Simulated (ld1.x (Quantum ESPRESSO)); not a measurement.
## Pseudopotential generation for Md: PAW, PBE, fully relativistic.

- Element: mendelevium (Md)
- Generator: ld1.x (Quantum ESPRESSO) 7.5
- Type: PAW
- Functional: PBE
- Relativity: fully relativistic
- Frozen core: [Xe] 4f14 5d10
- Valence charge: 23
- Reference configuration: 5f12 6s2 6p6 6d1 7s2 7p0
- Partial waves: 6s (bound): rcut 1.55, rcutus 1.95 bohr; 7s (bound): rcut 1.55, rcutus 1.95 bohr; 6p (bound): rcut 2.05, rcutus 2.50 bohr; 7p (bound, empty): rcut 2.05, rcutus 2.50 bohr; 6d (bound): rcut 2.60, rcutus 2.90 bohr; 6d channel at 4.3 Ry: rcut 2.60, rcutus 2.90 bohr; 5f (bound): rcut 0.70, rcutus 0.90 bohr; 5f channel at 0.2 Ry: rcut 0.70, rcutus 0.90 bohr
- Local potential: all-electron potential smoothed inside 2.85 bohr (lloc = -1)
- Core correction: a·sin(br)/r model core inside 0.85 bohr
- Augmentation charge: BG, radius 0.65 bohr

Open shells are filled in proportion to 2j + 1 (rel_dist='average').

**Question.** Is a potential produced?

**Answer.** No. ld1.x (Quantum ESPRESSO) 7.5 stopped with "new_paw_hamiltonian: negative rho": the spherical valence density built from the smooth waves and the augmentation charge turned negative at some radius.

Timing: the calculation behind this lasted 0.81 s of wall time on one thread (processor not recorded).
